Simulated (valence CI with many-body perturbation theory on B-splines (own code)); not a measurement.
# Ts85+: what each term of the Hamiltonian does

Computed by relativistic CI+MBPT: four valence electrons over a frozen Dirac-Fock core [Ar] 3d10, radial functions for each j: 11 s, 11 p, 9 d, 7 f, 5 g, 2 h, 1 i, with the one-electron correlation potential Σ1, the two-electron term Σ2, the three-electron term Σ3, Breit, model QED; selected CI, second order for the rest (own B-spline code, finite nucleus).

The last digits are not significant, and no measured levels were compared; by estimate large intervals hold to a few tenths of a per cent, small ones and those within an open d or f shell to about a per cent. The start configuration was taken from a lighter ion of the sequence.

Each rung adds one term. CI alone is the Dirac-Coulomb CI over the frozen core; QED comes last and gives the full result, which names the levels. Energies are above (4s^2 4p1/2^2) J=0 on the same rung, in × 10³ cm⁻¹.

Levels are named by their leading jj configuration (3d3/2^4 stands for four electrons in 3d with j = 3/2), which in mixed levels can hold well under half, so a name can repeat and another be missing.

```tsv
Level	CI alone	Σ1	Σ2	Σ3	Breit	QED	Full
(4s^2 4p1/2 4p3/2) J=1	10110	+8.79	+6.62	+0.37	-111.16	-0.47	10014
(4s^2 4p1/2 4p3/2) J=2	10168	+8.78	+6.07	+0.21	-113.33	-0.51	10070
(4s 4p1/2^2 4p3/2) J=2	11888	+5.67	+5.60	+0.78	-48.90	-54.10	11797
(4s 4p1/2^2 4p3/2) J=1	12098	+5.63	-0.29	+0.42	-50.14	-52.59	12001
(4s^2 4p1/2 4d3/2) J=2	12678	+4.48	+4.64	+0.43	-113.79	-21.35	12553
(4s^2 4p1/2 4d3/2) J=1	12987	+4.60	-7.43	-0.05	-110.19	-22.76	12851
(4s 4p1/2^2 4d3/2) J=1	14471	+1.37	+2.85	+0.71	-45.52	-75.04	14356
(4s^2 4p1/2 4d5/2) J=2	14562	+7.27	-1.99	+0.29	-135.27	-18.29	14414
(4s 4p1/2^2 4d3/2) J=2	14541	+1.39	+2.38	+0.50	-48.08	-74.92	14422
(4s^2 4p1/2 4d5/2) J=3	14587	+7.28	-0.87	+0.15	-138.82	-18.13	14437
(4s 4p1/2^2 4d5/2) J=3	16322	+4.20	-1.85	+0.71	-74.44	-71.41	16179
(4s 4p1/2^2 4d5/2) J=2	16443	+4.17	-3.60	+0.29	-71.25	-71.65	16301
(4s^2 4p1/2 4f5/2) J=3	17216	+6.14	-1.26	-0.98	-149.19	-22.94	17048
(4s^2 4p1/2 4f5/2) J=2	17325	+6.14	-1.79	-1.41	-144.91	-23.20	17160
(4s^2 4p1/2 4f7/2) J=3	17847	+8.27	-1.97	-1.30	-160.52	-21.54	17670
(4s^2 4p1/2 4f7/2) J=4	17860	+8.31	-0.45	-1.42	-166.00	-21.03	17679
(4s 4p1/2^2 4f5/2) J=2	19016	+3.03	-3.39	-0.84	-80.55	-76.63	18857
(4s 4p1/2^2 4f5/2) J=3	19048	+3.04	-2.78	-1.03	-83.16	-76.66	18887
(4s 4p1/2^2 4f7/2) J=4	19622	+5.19	-2.44	-1.04	-99.90	-74.81	19449
```

The middle columns are the shifts that each term adds.

Task: How does the ionisation energy move along the ladder, and which term matters most?

Result: CI alone 8788.6, + Σ1 8791.5, + Σ2 8792.9, + Σ3 8792.7, + Breit 8770.5, + QED 8768.1 eV. The largest step is Breit, -22.2 eV.

The run behind this took 4.7 min of wall time on one thread of AMD EPYC 7R43 (Zen 3). The host was shared, so the time is rough.
